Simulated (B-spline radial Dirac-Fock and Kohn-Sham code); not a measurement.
## Ionisation of each subshell: Cm⁵²⁺

System: curium as Cm⁵²⁺, configuration [Kr] 4d8; nuclear rms radius 5.8153 fm (A = 247).

Input file task.json (cfg lists n, l and occupation; rrms is the nuclear radius in fm):

```json
{"items": [{
  "Z": 96,
  "q": 52,
  "cfg": [[1, 0, 2], [2, 0, 2], [2, 1, 6], [3, 0, 2], [3, 1, 6], [3, 2, 10], [4, 0, 2], [4, 1, 6], [4, 2, 8]],
  "A": 247,
  "rrms": 5.8153,
  "do": ["binding"]
}]}
```

Command: `python xray_run.py task.json out`

The computed values come from a radial finite-basis atomic code: Dirac-Fock (average of configuration) total-energy differences with a finite nucleus, the Breit interaction including its frequency dependence, and self-energy and vacuum-polarisation corrections. Correlation and solid-state effects are left out. Energies are counted from the vacuum level. Subshells whose hole state is unreliable or did not converge are left out.

All terms are in eV, carry their sign (relaxation lowers the binding energy) and add up to the binding energy; ⟨r⟩ is the mean radius of the orbital in the initial state.

```
subshell  −ε (Koopmans)  relaxation    Breit      QED  binding energy  ⟨r⟩ (bohr)
       K       131843.6      -74.88  -559.27  -298.53        130910.9       0.013
      L1        27364.9      -32.15   -72.53   -50.84         27209.4       0.053
      L2        26492.7      -38.10  -118.91    -5.10         26330.6       0.043
      L3        21747.6      -31.40   -62.13    -6.92         21647.1       0.053
      M1         8996.0       -9.50   -15.75   -12.19          8958.6       0.137
      M2         8604.9      -10.73   -25.57    -1.62          8567.0       0.128
      M3         7465.3       -8.54   -12.95    -1.97          7441.8       0.146
      N1         4023.4       -1.65    -4.94    -3.85          4013.0       0.280
      N2         3841.8       -1.81    -7.83    -0.49          3831.7       0.276
      N3         3478.5       -1.42    -3.86    -0.63          3472.6       0.303
    N4,5         3161.2       -1.54    -2.57     0.12          3157.2       0.299
```

For the deepest level, K (1s), the Breit terms make up -0.427 % of the binding energy, QED -0.228 % and orbital relaxation -0.057 %.

Spin-orbit splittings: 2p 4683.5 eV, 3p 1125.2 eV, 4p 359.1 eV.

Going to the tabulated ground configuration of the next ion removes an electron from N4,5 (4d), computed at 3157.2 eV. NIST lists 3125 ± 4 eV as the ionisation energy of this species (theoretical), -32.21 eV from the computed value. Where a p, d or f shell is open in either ion the computed value averages over both j values and all terms, while the table refers to the lowest levels; that difference holds spin-orbit splitting (largest in heavy or highly charged ions), term energies where several electrons share open shells, and correlation, and it can reach 10 % or more.
